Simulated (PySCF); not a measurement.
Order these species by their calculated properties.

All species are isolated and taken at one optimised geometry, non-relativistic unless stated; the electronic structure was computed with PySCF and density fitting.

The conformers computed, where there is a choice (atom-mapped SMILES and torsion angles):
- `[CH3:1][O:2][CH2:3][P:4]([CH3:5])[CH2:6][SiH3:7]`: C1–O2–C3–P4 -73°, O2–C3–P4–C5 -170°, C3–P4–C6–Si7 57°
- `[CH3:1][CH2:2][CH2:3][PH:4][C:5]([CH3:6])([CH3:7])[CH3:8]`: C1–C2–C3–P4 -177°, C2–C3–P4–C5 -171°, C3–P4–C5–C6 -72°
- `[CH3:1][C:2]([CH3:3])([CH3:4])[C@@H:5]1[CH2:6][CH2:7][C@@H:8]1[NH2:9]`: C1–C2–C5–C6 -67°, H–N9–C8–C7 81°, H–N9–C8–C7 -37°
- `[CH:1]#[C:2][S:3][CH2:4][CH3:5]`: C2–S3–C4–C5 67°
- `[H]/[N:1]=[CH:2]\[C@:3]1([CH2:4][NH2:5])[CH2:6][C:7]12[CH2:8][CH2:9]2`: N1–C2–C3–C4 -12°, C2–C3–C4–N5 58°, H–N5–C4–C3 178°, H–N5–C4–C3 59°
- `[CH3:1][S:2]/[CH:3]=[CH:4]\[C@@H:5]([CH3:6])[SiH2:7][SiH3:8]`: C1–S2–C3–C4 -176°, C3–C4–C5–C6 141°, C4–C5–Si7–Si8 55°
- `[CH3:1][CH2:2][CH2:3][NH:4][NH:5][Si:6]([CH3:7])([CH3:8])[CH3:9]`: C1–C2–C3–N4 -65°, C2–C3–N4–N5 -71°, C3–N4–N5–Si6 -96°, N4–N5–Si6–C7 173°
- `[CH2:1]=[CH:2][SiH2:3][S:4][Si:5]([CH3:6])([CH3:7])[CH3:8]`: C1–C2–Si3–S4 -142°, C2–Si3–S4–Si5 154°, Si3–S4–Si5–C6 -72°

The conformers of `CC#C[Si@@H]1C=C[SiH2]O[SiH2]1`, `C1C[C@H]2CC[C@@H]1C2` and `C#C[Si@@H]1C=C[Si@@H](O[SiH3])C1` aren't listed.

(1) Rank by smallest rotational constant, lowest first (GFN2-xTB).
A. `COCP(C)C[SiH3]`
B. `C[Si](NNCCC)(C)C`
C. `CCCPC(C)(C)C`
D. `CC(C)(C)[C@@H]1CC[C@@H]1N`
E. `C#CSCC`
F. `CS/C=C\[C@@H](C)[SiH2][SiH3]`
G. `C1CC21[C@](CN)(/C=N\[H])C2`
H. `[C@H]1([C@@]2([C@@H](C2)C)C1)C`

(2) Rank by HOMO–LUMO gap, highest first (PBE0/pcSseg-1 at GFN2-xTB geometries).
A. `CC#C[Si@@H]1C=C[SiH2]O[SiH2]1`
B. `CCCPC(C)(C)C`
C. `C[C@@H]1C[C@@]12C[C@@H]2C`
D. `C#C[Si@@H]1C=C[Si@@H](O[SiH3])C1`
E. `C1C[C@H]2CC[C@@H]1C2`

(3) Rank by HOMO energy, lowest first (PBE0/pcSseg-1 at GFN2-xTB geometries).
A. `C1C[C@H]2CC[C@@H]1C2`
B. `C[Si](C)(NNCCC)C`
C. `CCCPC(C)(C)C`
D. `C#C[Si@@H]1C=C[Si@@H](O[SiH3])C1`
E. `C=C[SiH2]S[Si](C)(C)C`
F. `CC#C[Si@@H]1C=C[SiH2]O[SiH2]1`
G. `COCP(C)C[SiH3]`

(4) Give the two extremes of that set in hartree.

(5) Rank by dipole moment, highest first (PBE0/pcSseg-1 at GFN2-xTB geometries).
A. `CCCPC(C)(C)C`
B. `[C@@H]1(C)C[C@]21C[C@@H]2C`
C. `C#CSCC`
D. `CCCNN[Si](C)(C)C`
E. `C1CC12C[C@@]2(CN)/C=N\[H]`
F. `COCP(C)C[SiH3]`

(6) Give the two extremes of that set in atomic units.

Results:

(1) F (0.558 GHz), B (0.616 GHz), C (0.738 GHz), A (0.969 GHz), D (1.095 GHz), G (1.160 GHz), H (1.754 GHz), E (2.226 GHz).

(2) E (9.41 eV), C (8.98 eV), B (7.46 eV), D (6.97 eV), A (6.50 eV).

(3) A (-8.14 eV), D (-7.83 eV), F (-7.30 eV), E (-6.92 eV), C (-6.64 eV), G (-6.51 eV), B (-6.11 eV).

(4) `C1C[C@H]2CC[C@@H]1C2`: -0.299 Eh; `CCCNN[Si](C)(C)C`: -0.225 Eh.

(5) E (4.12 D), C (1.89 D), F (1.73 D), A (1.28 D), D (0.84 D), B (0.15 D).

(6) `C[C@@H]1C[C@@]12C[C@@H]2C`: 0.06 au; `[H]/N=C\[C@]1(CN)CC12CC2`: 1.62 au.

Cost: 12 timed runs behind this (PBE0/pcSseg-1 NMR shielding; inputs of 11 to 27 atoms) took 14 to 88 s of wall time each (median 60 s), on one thread of Arm Neoverse N1 or Arm Neoverse V1 (where recorded). Some hosts were shared with other jobs, which can slow a run.
